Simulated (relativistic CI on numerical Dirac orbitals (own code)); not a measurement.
# Slater and spin-orbit integrals, Am XXXVII

Computed by Dirac-Coulomb-Breit CI, orbitals from a KLI potential per configuration, model QED, unscaled Slater integrals (own radial code, finite nucleus).

Slater integrals F^k, G^k are unscaled and averaged over j, outside the closed core [Ar] 3d10; ζ comes from projecting the Hamiltonian with its Breit term on Σ l·s of the shell.

- 4s²4p⁶4d¹⁰4f¹³: ζ(4f) = 32416 cm⁻¹; <r>(4f) = 0.3156, <r^2>(4f) = 0.1144 (bohr units).
- 4s²4p⁶4d¹⁰4f¹²5s: F^2(4f,4f) = 333540, F^4(4f,4f) = 217150, F^6(4f,4f) = 158710, ζ(4f) = 32957, G^3(4f,5s) = 47471 cm⁻¹; <r>(4f) = 0.3136, <r^2>(4f) = 0.113, <r>(5s) = 0.5611, <r^2>(5s) = 0.3512 (bohr units).
- 4s²4p⁶4d⁹4f¹⁴: ζ(4d) = 171270 cm⁻¹; <r>(4d) = 0.3298, <r^2>(4d) = 0.1247 (bohr units).

Averages of the first 10 configurations, taken without configuration mixing, which lowers the lowest level and can move excited configurations by several eV; other configurations of the list can lie among them:

| Configuration | Parity | States | Average energy above the lowest level (eV) |
| --- | --- | --- | --- |
| 4s²4p⁶4d¹⁰4f¹³ | odd | 14 | 6.1 |
| 4s²4p⁶4d¹⁰4f¹²5s | even | 182 | 226.7 |
| 4s²4p⁶4d⁹4f¹⁴ | even | 10 | 404.2 |
| 4s²4p⁶4d¹⁰4f¹¹5s² | odd | 364 | 460.8 |
| 4s²4p⁶4d¹⁰4f¹²5p | odd | 546 | 366.9 |
| 4s²4p⁶4d¹⁰4f¹¹5s5p | even | 4368 | 597.3 |
| 4s²4p⁵4d¹⁰4f¹⁴ | odd | 6 | 812.6 |
| 4s²4p⁶4d¹⁰4f¹²5d | even | 910 | 527.9 |
| 4s²4p⁶4d¹⁰4f¹¹5p² | odd | 5460 | 741.6 |
| 4s²4p⁶4d¹⁰4f¹¹5s5d | odd | 7280 | 761.6 |

Cost: the run behind this needed 2.3 s of wall time on one thread (processor not recorded).
